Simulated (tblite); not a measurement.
Run record: tight-binding relaxation, `COC[SiH2][SiH2]C(Cl)Cl`.

Computed with GFN2-xTB geometry optimisation, gas phase (tblite 0.8.0). Start geometry: from a force field or distance geometry. The command runs a driver script over a list of jobs; the input below is this job's line of settings and its coordinates in Å.

Command:
```bash
OMP_NUM_THREADS=1 python probes_run.py task.json out
```

Input:
```
{"job": {"kind": "relax", "xc": "GFN2-xTB", "basis": "xTB"}, "charge": 0, "multiplicity": 1}
C      3.407700    -0.307100     0.169200
O      2.132800     0.240300     0.451500
C      1.425000     0.196700    -0.725400
Si    -0.306300     0.894100    -0.541200
Si    -1.792200    -0.742400    -0.054900
C     -3.449200    -0.095700    -0.640300
Cl    -4.650500    -0.175600     0.654800
Cl    -3.295100     1.608200    -1.150400
H      3.888900     0.310300    -0.613000
H      3.288600    -1.338100    -0.238500
H      4.061300    -0.302800     1.049100
H      1.974500     0.846100    -1.456200
H      1.305500    -0.840400    -1.068500
H     -0.699300     1.431800    -1.840800
H     -0.385100     1.978500     0.447900
H     -1.845100    -1.038000     1.373400
H     -1.350500    -1.910900    -0.840500
H     -3.719600    -0.748500    -1.517400
```

Output:
```
step      E/eV     max force
  0    -764.29953    1.731
  1    -764.44250    0.883
  2    -764.54328    0.734
  3    -764.61954    0.676
  4    -764.68080    0.516
  5    -764.70680    0.436
  6    -764.72886    0.355
  7    -764.74931    0.425
  8    -764.77385    0.378
  9    -764.79817    0.375
... (154 lines left out)
164    -765.08161    0.015
165    -765.08165    0.015
166    -765.08170    0.020
167    -765.08176    0.025
168    -765.08184    0.025
169    -765.08191    0.020
170    -765.08198    0.015
171    -765.08202    0.017
172    -765.08205    0.015
173    -765.08208    0.009
```

«max force» is the largest atomic force in eV/Å.

Main results: energy lowered by 18.0 kcal/mol over 173 steps; largest atomic force 0.009 eV/Å at the end.

Q: How long does this job take on Arm Neoverse N1, one thread, shared host with 64 logical CPUs at a one-minute load of 57?

A: About 3.2 s.
Labels such as C1 count atoms from 1, the log's own numbers from 0.
